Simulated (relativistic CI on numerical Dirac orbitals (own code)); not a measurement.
**Line list: Forbidden lines, Og⁸⁵⁺**

Method of calculation: Dirac-Coulomb-Breit CI, KLI orbitals optimised for each configuration, model QED, unscaled Slater integrals (own radial code, finite nucleus).

CI space (outside the closed core [Ar] 3d10): 4s2 4p3, 4s2 4p2 4d, 4s 4p4, 4s2 4p 4d2, 4s2 4p2 4f, 4p5, 4s 4p3 4d, 4s2 4p 4f2, 4s 4p3 4f, 4s2 4p 4d 4f, 4p3 4d2, 4s 4p2 4d2, 4p3 4f2, 4p4 4d, 4s 4p2 4d 4f, 4s2 4p2 5s. Levels of other configurations are missing.

```csv
λ vac (Å),Lower,Upper,Type,A (s⁻¹),log gf
5.5640,4s2 4p2 4d 2D_3/2 [2],4s2 4p 4d 4f 2P_1/2 [106],E2,8.01e+10,-3.13
5.5763,4s2 4p3 2P°_3/2 [1],4s2 4p2 4f 2P°_1/2 [61],E2,8.23e+10,-3.11
5.5861,4s2 4p2 4f 2F°_5/2 [4],4s2 4p 4f2 2D°_3/2 [199],E2,1.09e+11,-2.69
5.5963,4s2 4p2 4f 2F°_5/2 [4],4s2 4p 4f2 2G°_7/2 [198],E2,1.34e+11,-2.30
5.8731,4s2 4p2 4d 2D_3/2 [2],4s 4p2 4d2 2P_1/2 [88],E2,7.60e+10,-3.10
6.6151,4s2 4p2 4d 2D_3/2 [2],4s 4p2 4d2 4P_1/2 [52],E2,4.37e+10,-3.24
6.6495,4s2 4p2 4f 2F°_7/2 [5],4s 4p2 4d 4f 2F°_5/2 [156],E2,2.74e+10,-2.96
6.6688,4s2 4p2 4d 2D_3/2 [2],4s 4p2 4d2 4F_5/2 [50],E2,4.73e+10,-2.72
6.6742,4s2 4p2 4f 2F°_7/2 [5],4s 4p2 4d 4f 4H°_11/2 [152],E2,2.41e+10,-2.71
6.6764,4s2 4p2 4f 2F°_7/2 [5],4s 4p2 4d 4f 2G°_7/2 [151],E2,2.64e+10,-2.85
6.6790,4s2 4p3 2P°_3/2 [1],4s 4p3 4d 2F°_7/2 [25],E2,2.45e+10,-2.88
6.7090,4s2 4p2 4d 2D_3/2 [2],4s 4p2 4d2 4F_3/2 [45],E2,1.26e+10,-3.47
6.7192,4s2 4p3 2P°_3/2 [1],4s 4p3 4d 4D°_5/2 [20],E2,1.34e+10,-3.26
6.7223,4s2 4p2 4d 2D_5/2 [3],4s 4p2 4d2 2G_9/2 [75],E2,1.69e+10,-2.94
6.7256,4s2 4p2 4f 2F°_5/2 [4],4s 4p2 4d 4f 4H°_9/2 [125],E2,2.41e+10,-2.79
9.3580,4s2 4p3 4S°_3/2 [6],4s2 4p3 2P°_3/2 [115],M1,1.64e+10,-3.07
9.3778,4s2 4p3 2P°_3/2 [1],4s2 4p3 2P°_1/2 [8],E2,5.49e+09,-3.84
9.3778,4s2 4p3 2P°_3/2 [1],4s2 4p3 2P°_1/2 [8],M1,8.20e+09,-3.67
9.4210,4s2 4p3 2D°_5/2 [7],4s2 4p3 2P°_3/2 [115],M1,4.09e+09,-3.66
9.4210,4s2 4p3 2D°_5/2 [7],4s2 4p3 2P°_3/2 [115],E2,1.18e+10,-3.20
9.4774,4s2 4p3 2P°_3/2 [1],4s2 4p3 2D°_5/2 [7],M1,2.65e+09,-3.67
9.4774,4s2 4p3 2P°_3/2 [1],4s2 4p3 2D°_5/2 [7],E2,7.54e+09,-3.22
9.4921,4s2 4p2 4d 2D_3/2 [2],4s2 4p2 4d 2G_7/2 [15],E2,4.37e+09,-3.33
9.5215,4s2 4p3 2P°_1/2 [8],4s2 4p3 2P°_3/2 [115],M1,3.96e+09,-3.67
9.5420,4s2 4p3 2P°_3/2 [1],4s2 4p3 4S°_3/2 [6],M1,1.59e+10,-3.06
9.5499,4s2 4p2 4d 2D_3/2 [2],4s2 4p2 4d 4D_1/2 [14],M1,1.01e+10,-3.56
9.5685,4s2 4p2 4d 2D_3/2 [2],4s2 4p2 4d 4F_5/2 [12],E2,2.11e+09,-3.76
9.5685,4s2 4p2 4d 2D_3/2 [2],4s2 4p2 4d 4F_5/2 [12],M1,4.88e+09,-3.40
9.6074,4s2 4p2 4d 2D_5/2 [3],4s2 4p2 4d 2G_9/2 [23],E2,3.87e+09,-3.27
9.6873,4s2 4p2 4d 2D_5/2 [3],4s2 4p2 4d 4D_7/2 [19],M1,9.17e+09,-2.99
```

Terms are leading LS components. Brackets give the number of a level in order of energy, since labels repeat. The list gives strong lines, with weight on those to low levels, among the lowest 200 of 1603 levels, so that lines to higher ones, which can be the strongest, are missing. Levels whose partners in the same complex of configurations lie outside the list can be far off, and so can their lines. Rates are taken at the computed energies, electric ones in the length gauge.

At this charge energies of transitions that change n are usually good to better than 1 %, and those within a shell (Δn = 0) to a few per cent.

LS names give the leading component of a level, which can be under half, so a name can repeat, a term be missing and a line seem to break the LS rules.

The run behind this took 1.8 s of wall time on one thread (processor not recorded).
